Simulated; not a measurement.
All-electron atom: neutral bohrium in [Rn] 5f14 6d5 7s1 7p1 (not the ground configuration).

Method: scalar-relativistic Kohn-Sham, PBEsol, spin-unpolarised, spherical densities, finite nucleus; Fermi nuclear charge, rms radius 5.97 fm (estimated from 0.836 A^(1/3) + 0.57 fm); computed with a radial shooting solver on a logarithmic mesh with Libxc functionals.

Energy parts (eV):
total: -1128463.57
kinetic: 1438998.16
electron-nucleus: -2958713.66
Hartree: 408011.66
exchange-correlation: -16759.72

Orbitals (lengths in bohr, moments of r in powers of bohr; <r^-3> diverges for s and p1/2):
orbital,occ.,eigenvalue (eV),<r^-3>
1s,2,-169813.6,-
2s,2,-33808.56,-
2p,6,-26209.55,93200
3s,2,-8939.086,-
3p,6,-6896.344,24040
3d,10,-5530.185,2257
4s,2,-2481.300,-
4p,6,-1818.774,6829
4d,10,-1298.375,600.4
4f,14,-796.5787,140.4
5s,2,-609.8917,-
5p,6,-392.4302,1876
5d,10,-207.5695,142.3
5f,14,-38.2706,21.55
6s,2,-99.6494,-
6p,6,-45.8719,322.8
6d,5,-6.2445,11.01
7s,1,-8.7769,-
7p,1,-2.0542,18.98

The highest occupied level is 7p at -2.054 eV. Summed over all electrons, <r^2> = 97.01 bohr^2, which gives a Langevin (diamagnetic) susceptibility term of -76.8 x 10^-6 cm^3/mol.

The calculation behind this took 0.11 s of wall time on one thread (processor not recorded).
